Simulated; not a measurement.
Basis sets compared for SnMeEt3 (C₇H₁₈Sn). Charge 0, multiplicity 1. Geometry r2SCAN-D4/def2-SVP. The program on 6 threads of AMD EPYC 7R43 on a shared host; times are rough, and most runs start from earlier orbitals.

```
atom    x (Å)    y (Å)    z (Å)
 Sn1  -0.0030  -0.0175  -0.0145
  C2   0.1258  -1.1400  -1.8663
  H3  -0.5860  -1.9795  -1.8586
  H4   1.1401  -1.5455  -2.0017
  H5  -0.1079  -0.4940  -2.7263
  C6  -2.0051   0.8240   0.1529
  C7  -3.1045  -0.2362   0.1398
  H8  -2.1373   1.5374  -0.6791
  H9  -2.0423   1.4200   1.0814
 H10  -4.1115   0.2101   0.2180
 H11  -3.0883  -0.8315  -0.7887
 H12  -3.0013  -0.9448   0.9788
 C13   1.4841   1.5738  -0.0572
 C14   1.2770   2.5592  -1.2056
 H15   2.4777   1.0972  -0.1230
 H16   1.4522   2.0908   0.9176
 H17   2.0470   3.3508  -1.2164
 H18   1.3175   2.0585  -2.1876
 H19   0.2985   3.0640  -1.1413
 C20   0.3887  -1.3644   1.6523
 C21   1.8004  -1.9473   1.6345
 H22  -0.3685  -2.1668   1.6161
 H23   0.2042  -0.8057   2.5863
 H24   1.9750  -2.6359   2.4801
 H25   1.9975  -2.5170   0.7107
 H26   2.5697  -1.1596   1.6977
```

In the def2 sets Sn takes a core potential; there is no spin–orbit coupling.

Binding counts from free atoms (Sn triplet, C triplet, H doublet) in the same basis, without a counterpoise term.

```json
{"level": "PBE-D4/def2-SVP", "functions": "214", "energy (Eh)": "-491.2660", "HOMO (eV)": "-5.82", "LUMO (eV)": "0.22", "binding per atom (eV)": "3.96", "wall time": "3.7 s"}
{"level": "PBE0-D4/def2-SVP", "functions": "214", "energy (Eh)": "-491.3427", "HOMO (eV)": "-7.02", "LUMO (eV)": "1.09", "binding per atom (eV)": "3.93", "wall time": "6 s"}
```

Estimate the rows for PBE-D4/def2-TZVP, PBE0-D4/def2-TZVP.


| level | functions | energy (Eh) | HOMO (eV) | LUMO (eV) | binding per atom (eV) | wall time |
| --- | --- | --- | --- | --- | --- | --- |
| PBE-D4/def2-TZVP | 375 | -491.5840 | -5.89 | -0.24 | 3.95 | 7 s |
| PBE0-D4/def2-TZVP | 375 | -491.6494 | -7.03 | 0.58 | 3.91 | 14 s |
